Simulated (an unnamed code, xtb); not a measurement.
Molecule: ZrH (charge 0, quartet). The spin state was set by rule; other spins were not relaxed. SMILES: [ZrH]

Atoms: Zr1, H2. Bonds: Zr1-H2.

Optimised bond lengths (Å) and angles (degrees) at several levels: GFN-FF with xtb; GFN1-xTB with xtb; SVWN5/def2-TZVP with the unnamed code; PBE/def2-TZVP with the unnamed code; r2SCAN/def2-TZVP with the unnamed code; PBE0/def2-TZVP with the unnamed code; wB97X-V/def2-TZVP with the unnamed code.

| coordinate | GFN-FF | GFN1-xTB | SVWN5/def2-TZVP | PBE/def2-TZVP | r2SCAN/def2-TZVP | PBE0/def2-TZVP | wB97X-V/def2-TZVP |
|---|---|---|---|---|---|---|---|
| Zr1-H2 | 1.629 | 1.828 | 1.850 | 1.860 | 1.859 | 1.859 | (withheld) |

**Question.** What belongs in the gaps?

**Answer.** 
- Zr1-H2, wB97X-V/def2-TZVP: 1.874
